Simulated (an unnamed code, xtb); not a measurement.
# Ranking isomers of C3H9BOSi

6 gas-phase structures of C3H9BOSi, from a drawn sample of its isomers (lower ones may exist). Each was relaxed with GFN2-xTB; where two conformers were screened, the lower at r2SCAN-D4/def2-SVP is listed:

A. `B[Si](C)(C)C=O`, a singlet
B. a singlet given by its coordinates
C. `BC[Si@@H](C)C=O`, a singlet
D. `B[C@@H](C=O)[SiH2]C`, a singlet
E. `BC[SiH2]CC=O`, a singlet
F. `B[Si@@H](C)CC=O`, a singlet

B (Å):

```yaml
atoms:
  - { symbol: C, position_ang: [-1.8631, 0.5691, 1.4973] }
  - { symbol: C, position_ang: [0.4242, -1.0731, 0.1627] }
  - { symbol: C, position_ang: [1.3516, -0.8326, 1.2245] }
  - { symbol: B, position_ang: [-0.1038, -2.1456, 2.5932] }
  - { symbol: O, position_ang: [1.1978, -1.3286, 2.3595] }
  - { symbol: Si, position_ang: [-1.2692, -1.2323, 1.2494] }
  - { symbol: H, position_ang: [0.1131, -3.2721, 2.2584] }
  - { symbol: H, position_ang: [-0.3237, -2.0656, 3.7567] }
  - { symbol: H, position_ang: [-2.2284, -1.8085, 0.2780] }
  - { symbol: H, position_ang: [-2.8083, 0.5862, 2.0318] }
  - { symbol: H, position_ang: [-1.1504, 1.1463, 2.0819] }
  - { symbol: H, position_ang: [-2.0133, 1.0877, 0.5535] }
  - { symbol: H, position_ang: [0.4778, -2.0977, -0.1921] }
  - { symbol: H, position_ang: [0.5234, -0.3882, -0.6725] }
  - { symbol: H, position_ang: [2.1688, -0.1143, 1.1159] }
```

Close contacts (Å): C1–Si6 1.91, C2–C3 1.43, C2–Si6 2.02, C3–O5 1.25, B4–O5 1.55, B4–Si6 2.00, C1–H10 1.09, C1–H11 1.09, C1–H12 1.09, C2–H13 1.09, C2–H14 1.08, C3–H15 1.09, B4–H7 1.20, B4–H8 1.19, Si6–H9 1.48.

**Question.** Which do you expect lowest at r2SCAN-D4/def2-SVP, and how would the others follow?

**Answer.** Calculated order at r2SCAN-D4/def2-SVP: B (0.0), D (6.8), E (8.7), C (12.1), F (21.8), A (24.0) kcal/mol.

Energies above the lowest of each column, in kcal/mol; the last columns are at B3LYP-D3(BJ)/def2-SVP geometries:

```json
{"structure": "B", "GFN2-xTB": "0.0", "HF/STO-3G": "0.0", "r2SCAN-D4/def2-SVP": "0.0", "B3LYP-D3(BJ)/def2-SVP": "0.0", "CCSD(T)/def2-SVP + ΔMP2/def2-TZVPP": "0.0"}
{"structure": "D", "GFN2-xTB": "8.5", "HF/STO-3G": "14.8", "r2SCAN-D4/def2-SVP": "6.8", "B3LYP-D3(BJ)/def2-SVP": "5.3", "CCSD(T)/def2-SVP + ΔMP2/def2-TZVPP": "3.2"}
{"structure": "E", "GFN2-xTB": "11.2", "HF/STO-3G": "16.0", "r2SCAN-D4/def2-SVP": "8.7", "B3LYP-D3(BJ)/def2-SVP": "6.5", "CCSD(T)/def2-SVP + ΔMP2/def2-TZVPP": "5.0"}
{"structure": "C", "GFN2-xTB": "27.9", "HF/STO-3G": "10.1", "r2SCAN-D4/def2-SVP": "12.1", "B3LYP-D3(BJ)/def2-SVP": "9.9", "CCSD(T)/def2-SVP + ΔMP2/def2-TZVPP": "7.0"}
{"structure": "F", "GFN2-xTB": "24.3", "HF/STO-3G": "24.3", "r2SCAN-D4/def2-SVP": "21.8", "B3LYP-D3(BJ)/def2-SVP": "18.9", "CCSD(T)/def2-SVP + ΔMP2/def2-TZVPP": "16.6"}
{"structure": "A", "GFN2-xTB": "39.4", "HF/STO-3G": "18.5", "r2SCAN-D4/def2-SVP": "24.0", "B3LYP-D3(BJ)/def2-SVP": "21.2", "CCSD(T)/def2-SVP + ΔMP2/def2-TZVPP": "18.5"}
```

Every level run on B puts it lowest or level with the lowest. Flexible structures stand in one conformer each, not always the lowest. ΔMP2 is the change of the MP2 energy from the smaller to the larger basis.

Over these structures GFN2-xTB departs from r2SCAN-D4/def2-SVP by 6.2 kcal/mol on average once a common shift is removed. The r2SCAN-D4/def2-SVP energy: about 6 s on a shared host. (unnamed code, xtb 6.7.1.)

Hardware for the timed runs behind this: 2 threads of AMD EPYC (Zen 3). The machines were shared with other jobs. The unnamed code was a development build.
